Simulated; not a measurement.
Reactions of F₂GeH₄OSi, SMILES `F[SiH](F)[O][GeH3]`.

Calculated with an electronic-structure code (gas phase, PBE0-D4/def2-TZVP geometries, no zero-point term in ΔE). CCSD(T)/CBS is the MP2 limit (def2-TZVPP, def2-QZVPP) plus CCSD(T) − MP2 in def2-TZVPP, frozen cores. This one scheme is used for every species. For Br, Ge outer-core shells are correlated without core-valence functions, which leaves a few kJ/mol of doubt a bond. Scalar relativity is left out up to krypton. One conformer a species, not always the lowest.

Problem. Order these by ΔE at CCSD(T)/CBS, lowest first. (An estimate is asked.)
A. `F[SiH](F)[O][GeH3]` → `F[Si]F` + `[OH][GeH3]`
B. `F[SiH](F)[O][GeH3]` + `C=C[SiH2]Br` → `F[SiH2][O][GeH3]` + `C=C[SiH](F)Br`
C. `F[SiH](F)[O][GeH3]` + H₂O → `O[SiH](F)[O][GeH3]` + H–F
D. `F[SiH](F)[O][GeH3]` + `CN([SiH3])[SiH2]O` → `C[N]([SiH3])[GeH3]` + `O[SiH2]O[SiH](F)F`
E. `F[SiH](F)[O][GeH3]` + `C=C=N` → `C=C=N[SiH](F)F` + `[OH][GeH3]`
F. `F[SiH](F)[O][GeH3]` + `O[SiH2][SiH](O)F` → `F[SiH2][O][GeH3]` + `O[SiH2][Si](O)(F)F`

Solution. D (-0.24 eV), F (+0.06 eV), B (+0.25 eV), C (+0.44 eV), E (+0.71 eV), A (+3.00 eV).

Largest T1 diagnostic: 0.015, for `F[Si]F`.

Wall times of runs on species here: PBE0-D4/def2-TZVP vibrational analysis (13 runs), 0.8 s to 9.5 min each. They ran on 2 to 4 threads of various AMD EPYC, Arm Neoverse and Intel Xeon processors (where recorded), plus one NVIDIA H100 GPU for one of the runs. Some shared hosts and GPUs; development build.
